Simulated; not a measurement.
Consider the ligand exchange at a B–N bond: `CB(N)N` + CH₃SH → `CSB(C)N` + NH₃.

Program: an electronic-structure code. Geometries: PBE0-D4/def2-TZVP. ΔE: electronic, gas phase. CCSD(T)/CBS is the MP2 limit (def2-TZVPP, def2-QZVPP) plus CCSD(T) − MP2 in def2-TZVPP, frozen cores. This one scheme is used for every species. DFT in def2-TZVPP. B3LYP here is the variant with VWN-RPA as its local correlation; programs differ in this. Each species was taken in one conformer, which may not be the lowest.

CCSD(T)/CBS gives +18.1 kJ/mol.

Another level gave +23.9 kJ/mol. Which?
A. CCSD/def2-TZVPP
B. B3LYP/def2-TZVPP
C. CCSD(T)/def2-TZVPP
D. HF/def2-TZVPP

A. CCSD/def2-TZVPP 23.9, CCSD(T)/def2-TZVPP 19.4, B3LYP 30.4, HF/def2-TZVPP 38.9 kJ/mol.

Largest T1 diagnostic among the species: 0.011.

The D4 term adds −8.2 kJ/mol with B3LYP and −4.6 kJ/mol with PBE0; it sums over pairs of atoms, weighted by their polarisabilities, and B3LYP, whose exchange is more repulsive, gets the larger term. In def2-TZVPP, CCSD(T) changes the Hartree–Fock value by −19.4 kJ/mol (the triples alone add −4.5 kJ/mol) and MP2 changes it by −23.7 kJ/mol.

CCSD(T)/CBS has its own doubt, a few kJ/mol and more with outer-core shells, so smaller differences from it don't rank the levels.

Wall times of runs on species here (4 to 13 atoms): PBE0-D4/def2-TZVPP single point (4 runs), 0.35 to 2.9 s each; MP2/def2-QZVPP single point (2 runs), 22 to 24 s each. They ran on 2 to 4 threads of various AMD EPYC, Arm Neoverse and Intel Xeon processors (where recorded). Some hosts were shared, and the program was a development build.
